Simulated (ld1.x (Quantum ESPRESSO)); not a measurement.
## How hard is this rubidium (Rb) PAW potential?

```json
{
  "Element": "rubidium",
  "Generator": "ld1.x (Quantum ESPRESSO) 7.5",
  "Type": "PAW",
  "Functional": "LDA (PZ)",
  "Relativity": "scalar-relativistic",
  "Frozen core": "[Ar] 3d10",
  "Valence charge": "9",
  "Reference configuration": "4s2 4p6 4d0 5s0 5p1",
  "Partial waves": "4s (bound): rcut 2.25, rcutus 2.45 bohr; 5s (bound, empty): rcut 2.25, rcutus 2.45 bohr; 4p (bound): rcut 2.30, rcutus 2.55 bohr; 5p (bound): rcut 2.30, rcutus 2.55 bohr; 4d (bound, empty): rcut 3.50, rcutus 4.35 bohr; 4d channel at 1.75 Ry: rcut 3.50, rcutus 4.35 bohr",
  "Local potential": "all-electron potential smoothed inside 4.15 bohr (lloc = -1)",
  "Core correction": "Bessel-smoothed model core inside 1.75 bohr",
  "Augmentation charge": "BG, radius 2.20 bohr"
}
```

The pseudo-atom Hamiltonian at the reference potential is diagonalised in spherical Bessel functions j_l(qr) that vanish at 20 bohr, with q² up to the cutoff. All-electron valence levels (Ry): 4s -2.4573, 5s -0.2240, 4p -1.2837, 5p -0.1007, 4d -0.0502.

Problem. How do the lowest levels (Ry) of each channel move with the cutoff, and are there ghosts?

Solution.

```
cutoff (Ry)     s #1     s #2     s #3     p #1     p #2     d #1    f #1    f #2  Σ f·Δε (mRy)
          8  -2.4554  -0.2058  -0.0225  -1.2696  -0.0907  -0.0498  0.0519  0.1672          98.2
         10  -2.4570  -0.2161  -0.0259  -1.2803  -0.0937  -0.0498  0.0519  0.1672          28.1
         12  -2.4570  -0.2216  -0.0277  -1.2832  -0.0969  -0.0498  0.0519  0.1672           7.6
         15  -2.4571  -0.2235  -0.0283  -1.2834  -0.0999  -0.0498  0.0519  0.1672           2.8
         18  -2.4573  -0.2240  -0.0284  -1.2835  -0.1005  -0.0498  0.0519  0.1672           1.2
         21  -2.4573  -0.2240  -0.0284  -1.2837  -0.1006  -0.0498  0.0519  0.1672           0.5
         25  -2.4573  -0.2240  -0.0284  -1.2837  -0.1006  -0.0498  0.0519  0.1672           0.2
         30  -2.4573  -0.2240  -0.0284  -1.2837  -0.1006  -0.0498  0.0519  0.1672           0.1
        400  -2.4573  -0.2240  -0.0284  -1.2837  -0.1006  -0.0498  0.0519  0.1672           0.0
```

Result: no extra level below or beside the all-electron valence levels (s, p, d, f tested); 10 mRy is reached at 12 Ry and 1 mRy at 21 Ry.

Test run stopped at test 2 of 9 (negative rho).

The run behind this took 4.5 s of wall time on one thread (processor not recorded).
